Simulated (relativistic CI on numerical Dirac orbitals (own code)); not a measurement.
Method of calculation: Dirac-Coulomb-Breit CI, orbitals from a KLI potential per configuration, a model potential for QED, unscaled Slater integrals (own radial code, finite nucleus).

Configurations in the expansion (outside the closed core [Ne]): 3s2.3p6.3d6, 3s2.3p5.3d7, 3s2.3p4.3d8, 3s.3p6.3d7, 3p6.3d8, 3s.3p5.3d8, 3s2.3p6.3d5.4s, 3s2.3p6.3d5.4p, 3s2.3p4.3d7.4s, 3s2.3p6.3d5.4d, 3s2.3p5.3d6.4s, 3s2.3p6.3d5.4f, 3s2.3p4.3d7.4p, 3s2.3p6.3d4.4s2, 3s2.3p4.3d7.4d, 3s2.3p5.3d6.4p, 3s.3p5.3d7.4s, 3s2.3p6.3d4.4s.4p, 3s2.3p6.3d5.5s, 3s2.3p5.3d5.4s2, 3s.3p6.3d6.4s, 3s2.3p6.3d5.5p, 3p6.3d7.4s, 3s2.3p6.3d5.5f, 3s.3p6.3d6.4p, 3p6.3d7.4p, 3s.3p6.3d5.4s2, 3s2.3p6.3d5.6s, 3p6.3d6.4s2. Levels of other configurations are missing.

At this charge energies of transitions that change n are usually good to better than 1 %, and those within a shell (Δn = 0) to a few per cent.

Outline of the computed level scheme of Db LXXXII. Lowest level of each configuration: 3s2.3p6.3d6 3F_4 at 0.00 eV; 3s2.3p5.3d7 5G°_6 at 874.50 eV.

Some strong electric-dipole decays among the lowest 45 levels: 3s2.3p5.3d7 3D°_3 → 3s2.3p6.3d6 3F_4 (9.2e+12 s⁻¹); 3s2.3p5.3d7 3F°_4 → 3s2.3p6.3d6 3F_4 (7.5e+12 s⁻¹); 3s2.3p5.3d7 3P°_1 → 3s2.3p6.3d6 3P_2 (6.3e+12 s⁻¹); 3s2.3p5.3d7 3P°_2 → 3s2.3p6.3d6 3P_2 (4.0e+12 s⁻¹); 3s2.3p5.3d7 3P°_1 → 3s2.3p6.3d6 3P_0 (3.9e+12 s⁻¹); 3s2.3p5.3d7 1P°_1 → 3s2.3p6.3d6 3P_2 (3.3e+12 s⁻¹); 3s2.3p5.3d7 3D°_3 → 3s2.3p6.3d6 3P_2 (2.4e+12 s⁻¹); 3s2.3p5.3d7 3G°_5 → 3s2.3p6.3d6 3F_4 (1.3e+12 s⁻¹).

LS names give the leading component of a level, which can be under half, so a name can repeat, a term be missing and a line seem to break the LS rules.

The calculation behind this needed 11 s of wall time on one thread (processor not recorded).
